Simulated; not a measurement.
Sm, 62 electrons, occupied as [Xe] 4f6 6s2. Calculated with a radial shooting solver on a logarithmic mesh with Libxc functionals: scalar-relativistic Kohn-Sham, BP86, spin-polarised, spherical densities, finite nucleus; open shells are filled with parallel spins first (spin-orbit coupling, left out, can overturn this in heavy ions); Fermi nuclear charge, rms radius 5.0819 fm.

Local quantities along the radius. ELF = 1/(1 + alpha^2) is the electron localisation function; alpha = (tau - tau_W)/tau_unif compares the Pauli kinetic energy density with that of the uniform gas (summed over spins); 4 pi r^2 rho is in e/bohr; s = |grad rho|/(2 (3 pi^2)^(1/3) rho^(4/3)) is the reduced gradient; -r V(r) is the screened charge that the Kohn-Sham potential of spin up presents (atomic units). tau is taken from the large components.

| r (bohr) | ELF | alpha | 4 pi r^2 rho | s | -r V(r) |
|---|---|---|---|---|---|
| 0.0008086 | 0.999 | 0.02384 | 2.538 | 0.9321 | 61.78 |
| 0.0009413 | 0.999 | 0.02385 | 3.275 | 0.8580 | 61.73 |
| 0.001105 | 0.999 | 0.02403 | 4.270 | 0.7913 | 61.67 |
| 0.001286 | 0.999 | 0.02439 | 5.475 | 0.7374 | 61.60 |
| 0.001509 | 0.999 | 0.02498 | 7.084 | 0.6895 | 61.52 |
| 0.001757 | 0.999 | 0.02579 | 9.007 | 0.6516 | 61.44 |
| 0.002045 | 0.999 | 0.02689 | 11.39 | 0.6202 | 61.33 |
| 0.0024 | 0.999 | 0.02845 | 14.50 | 0.5937 | 61.21 |
| 0.002794 | 0.999 | 0.03041 | 18.11 | 0.5740 | 61.07 |
| 0.003279 | 0.999 | 0.03311 | 22.67 | 0.5588 | 60.90 |
| 0.003817 | 0.999 | 0.03650 | 27.80 | 0.5494 | 60.71 |
| 0.004444 | 0.998 | 0.04097 | 33.72 | 0.5445 | 60.49 |
| 0.005215 | 0.998 | 0.04730 | 40.76 | 0.5444 | 60.22 |
| 0.006071 | 0.997 | 0.05552 | 48.06 | 0.5491 | 59.92 |
| 0.007124 | 0.995 | 0.06761 | 56.12 | 0.5593 | 59.56 |
| 0.008294 | 0.993 | 0.08404 | 63.71 | 0.5742 | 59.17 |
| 0.009656 | 0.988 | 0.1080 | 70.73 | 0.5944 | 58.73 |
| 0.01133 | 0.979 | 0.1462 | 76.82 | 0.6212 | 58.19 |
| 0.01319 | 0.961 | 0.2027 | 80.73 | 0.6513 | 57.60 |
| 0.01548 | 0.919 | 0.2975 | 82.38 | 0.6850 | 56.91 |
| 0.01802 | 0.837 | 0.4415 | 81.51 | 0.7128 | 56.16 |
| 0.02098 | 0.696 | 0.6613 | 78.78 | 0.7244 | 55.31 |
| 0.02462 | 0.511 | 0.9789 | 75.15 | 0.6985 | 54.32 |
| 0.02866 | 0.375 | 1.290 | 72.79 | 0.6193 | 53.25 |
| 0.03363 | 0.325 | 1.441 | 73.52 | 0.4864 | 52.00 |
| 0.03916 | 0.369 | 1.308 | 78.51 | 0.3618 | 50.70 |
| 0.04558 | 0.489 | 1.023 | 87.42 | 0.2907 | 49.29 |
| 0.05349 | 0.635 | 0.7574 | 98.53 | 0.2862 | 47.65 |
| 0.06227 | 0.725 | 0.6153 | 106.8 | 0.3296 | 45.95 |
| 0.07308 | 0.742 | 0.5899 | 108.8 | 0.4005 | 43.99 |
| 0.08508 | 0.672 | 0.6980 | 103.1 | 0.4681 | 41.99 |
| 0.09904 | 0.517 | 0.9660 | 92.59 | 0.4986 | 39.84 |
| 0.1162 | 0.363 | 1.324 | 83.12 | 0.4355 | 37.45 |
| 0.1353 | 0.348 | 1.367 | 81.45 | 0.3014 | 35.09 |
| 0.1575 | 0.478 | 1.045 | 87.38 | 0.2184 | 32.68 |
| 0.1848 | 0.659 | 0.7196 | 94.74 | 0.2484 | 30.09 |
| 0.2152 | 0.745 | 0.5856 | 93.28 | 0.3519 | 27.58 |
| 0.2525 | 0.708 | 0.6426 | 78.51 | 0.5008 | 24.93 |
| 0.294 | 0.495 | 1.010 | 57.93 | 0.6228 | 22.44 |
| 0.3422 | 0.248 | 1.741 | 42.23 | 0.5548 | 19.95 |
| 0.4016 | 0.264 | 1.669 | 38.14 | 0.2571 | 17.46 |
| 0.4676 | 0.527 | 0.9482 | 42.44 | 0.1670 | 15.22 |
| 0.5487 | 0.716 | 0.6291 | 45.37 | 0.2696 | 12.90 |
| 0.6388 | 0.723 | 0.6190 | 40.89 | 0.4144 | 10.85 |
| 0.7436 | 0.611 | 0.7982 | 31.17 | 0.5572 | 9.015 |
| 0.8727 | 0.418 | 1.181 | 21.04 | 0.6443 | 7.348 |
| 1.016 | 0.319 | 1.460 | 14.86 | 0.5992 | 6.016 |
| 1.192 | 0.391 | 1.249 | 11.59 | 0.5103 | 4.864 |
| 1.388 | 0.548 | 0.9089 | 9.589 | 0.5344 | 3.953 |
| 1.616 | 0.630 | 0.7660 | 7.418 | 0.6678 | 3.189 |
| 1.896 | 0.571 | 0.8662 | 4.954 | 0.8861 | 2.528 |
| 2.207 | 0.378 | 1.284 | 2.986 | 1.124 | 2.018 |
| 2.59 | 0.172 | 2.192 | 1.666 | 1.270 | 1.592 |
| 3.016 | 0.116 | 2.755 | 1.049 | 1.146 | 1.301 |
| 3.511 | 0.209 | 1.945 | 0.7804 | 0.9524 | 1.112 |
| 4.12 | 0.569 | 0.8707 | 0.6150 | 0.9942 | 0.9624 |
| 4.796 | 0.876 | 0.3760 | 0.4562 | 1.274 | 0.8395 |
| 5.628 | 0.968 | 0.1824 | 0.2828 | 1.810 | 0.7186 |
| 6.552 | 0.985 | 0.1219 | 0.1469 | 2.674 | 0.5989 |
| 7.628 | 0.987 | 0.1129 | 0.06074 | 4.185 | 0.4544 |
| 8.951 | 0.980 | 0.1439 | 0.01831 | 7.121 | 0.3043 |
| 10.42 | 0.948 | 0.2334 | 0.004512 | 12.57 | 0.2256 |
| 12.23 | 0.803 | 0.4947 | 0.0007721 | 24.95 | 0.1916 |
| 14.24 | 0.377 | 1.284 | 0.0001056 | 53.15 | 0.1689 |

On this mesh the ELF has minima near r = 0.034, 0.14, 0.34, 1.0, 3.0 bohr, which separate the shells, and maxima near 0.073 (0.74), 0.22 (0.74), 0.64 (0.72), 1.6 (0.63), 7.6 (0.99).

Self-consistent cycle (total energy in hartree, residual of the potential): 1: -10427.81667, 3e+00; 2: -10428.09291, 2e+00; 3: -10428.25340, 3e-01; 4: -10428.27570, 9e-02; 5: -10428.27687, 6e-03; 6: -10428.27736, 2e-03; 7: -10428.27732, 3e-04; 8: -10428.27732, 8e-05; 9: -10428.27732, 2e-05; 10: -10428.27732, 2e-05; 11: -10428.27732, 2e-05; 12: -10428.27732, 5e-07; 13: -10428.27732, 9e-08; 14: -10428.27732, 1e-08.

Run time: the calculation behind this took 0.26 s of wall time on one thread (processor not recorded).
